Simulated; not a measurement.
All-electron atom: Pb4+ in [Kr] 4d10 4f14 5s1 5p6 5d10 6s1 (not the ground configuration). Method: Dirac Kohn-Sham, BP86, spin-unpolarised, spherical densities, point nucleus; computed with a radial shooting solver on a logarithmic mesh with Libxc functionals.

Radial electron density D(r) = 4 pi r^2 rho(r):

r (bohr),D(r) (e/bohr)
0.0011,14.69
0.001479,22.17
0.001972,32.42
0.002652,46.56
0.003536,63.83
0.004755,83.99
0.006393,103.4
0.008526,116.9
0.01146,120.3
0.01529,113.7
0.02056,106.5
0.02742,114.0
0.03686,138.5
0.04956,154.0
0.0661,138.5
0.08887,121.9
0.1185,138.8
0.1594,136.6
0.2125,92.66
0.2858,87.11
0.3842,94.90
0.5124,58.29
0.6889,29.46
0.9189,23.19
1.235,14.63
1.648,6.013
2.215,1.597
2.978,0.2415
3.972,0.01653
5.341,0.0003063

D(r) has 4 maxima, at r = 0.0108, 0.0496, 0.137, 0.352 bohr, and minima at 0.0212, 0.0882, 0.251 bohr, inside which lie 2.03, 11.05, 30.16 electrons.

Timing: the calculation behind this needed 0.17 s on one thread of Arm Neoverse V2. The host was shared with other jobs, which can slow a run.
